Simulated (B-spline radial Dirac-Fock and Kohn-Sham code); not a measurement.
## Cm⁷⁴⁺: scattering cross sections and density moments

System: the Cm⁷⁴⁺ ion, [Ar] 3d4.

Model: Dirac-Fock densities. Program: a B-spline atomic structure program.

* Sum of ⟨r⟩: 1.989 bohr
* Sum of ⟨r²⟩: 0.2619 bohr²
* Sum of ⟨1/r⟩: 627.66 per bohr
* Langevin diamagnetic susceptibility: -0.207 × 10⁻⁶ cm³/mol
* Lamb shielding (α²/3)Σ⟨1/r⟩: 11140 ppm

Coherent scattering is the Thomson cross section weighted by f₀², without anomalous dispersion; incoherent scattering is Klein-Nishina weighted by S. The Lamb formula is the non-relativistic shielding expression. Electron correlation is left out. A dash stands where the photon energy is too low for the impulse approximation behind that column.

| hν (keV) | coherent (b) | incoherent (b) | incoherent per electron (b) |
| --- | --- | --- | --- |
| 2 | 321.2 | – | – |
| 8.0478 | 310.4 | – | – |
| 10 | 304.5 | – | – |
| 17.4793 | 273.3 | – | – |
| 20 | 260.8 | – | – |
| 50 | 129.4 | – | – |
| 100 | 54.11 | 6.047 | 0.275 |
| 500 | 3.871 | 5.742 | 0.261 |

Incoherent scattering overtakes coherent scattering between 100 and 500 keV.

Values without a named source are computed, but for edge energies of neutral atoms, which are taken from tables.
